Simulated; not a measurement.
Geometry optimisation, UKS PBE0-D4/def2-SVP.

input.yaml

```yaml
crystal:
  periodic: [false, false, false]
  atoms:
    - { symbol: Al, position_ang: [0.03358, 0.666771, -0.568138] }
    - { symbol: F, position_ang: [0.104763, 0.601571, 2.316769] }
    - { symbol: O, position_ang: [1.220952, -0.505405, -0.864743] }
    - { symbol: Si, position_ang: [2.425575, -1.529627, -1.34078] }
    - { symbol: H, position_ang: [1.846599, -2.752201, -1.975026] }
    - { symbol: H, position_ang: [3.319168, -0.84624, -2.325102] }
    - { symbol: H, position_ang: [3.263595, -1.920792, -0.167675] }
    - { symbol: Cl, position_ang: [-1.988883, 0.061451, -0.45005] }
    - { symbol: F, position_ang: [-0.329149, -0.477027, 2.879644] }
magnetization:
  spin_polarized: true
  initial_magnetization: 1
basis:
  gaussian: { orbitals: def2-SVP }
hamiltonian:
  xc: pbe0
  dispersion: d4
relax:
  f_tol: 0.03
  max_steps: 50
output:
  orbitals: {}
```

Launched with:

```bash
$ dft run input.yaml --threads 4 --pin off --max-ram 5120MiB --backend cpu --events-out ev --progress --plain --runs-dir out
```

Where does it end, and by what steps?

It converged. After 30 steps the energy has fallen by 7.600 eV; F2 moved furthest, 1.66 Å. Parted: F2–F9 (1.29 → 2.85 Å). Joined: Al1–F2 (2.89 → 1.66 Å), Al1–F9 (3.65 → 1.65 Å).

```
step  energy less start (eV)  largest force component (eV/Å)  accepted
   0                  0.0000                           3.871       yes
   2                 -0.3573                           1.444       yes
   4                 -3.6801                           3.908       yes
   6                 -4.9945                           1.400       yes
   8                 -5.2175                           0.611       yes
  10                 -5.4811                           0.855       yes
  12                 -6.0019                           1.686       yes
  14                 -6.0882                           0.109       yes
  16                 -6.0915                           0.114       yes
  18                 -6.0963                           0.231       yes
  20                 -6.5137                           3.174       yes
  22                 -7.3366                           1.380       yes
  24                 -7.5275                           0.147       yes
  26                 -7.5761                           0.251       yes
  28                 -7.5977                           0.151       yes
  30                 -7.5998                           0.016       yes
```

```xyz
9
Properties=species:S:1:pos:R:3
Al 0.074 0.015 0.924
F 0.847 1.467 1.115
O 1.053 -1.200 0.030
Si 2.171 -1.480 -1.210
H 1.650 -2.550 -2.098
H 2.447 -0.226 -1.958
H 3.384 -1.945 -0.473
Cl -0.957 -0.177 -1.027
F -0.773 -0.607 2.201
```

Whether the end is a true minimum wasn't checked by a vibrational analysis.

Run time: 5.4 min on 4 threads of Intel(R) Xeon(R) Processor @ 2.50GHz (Skylake/Cascade Lake), on a shared host, peak memory 0.4 GiB.
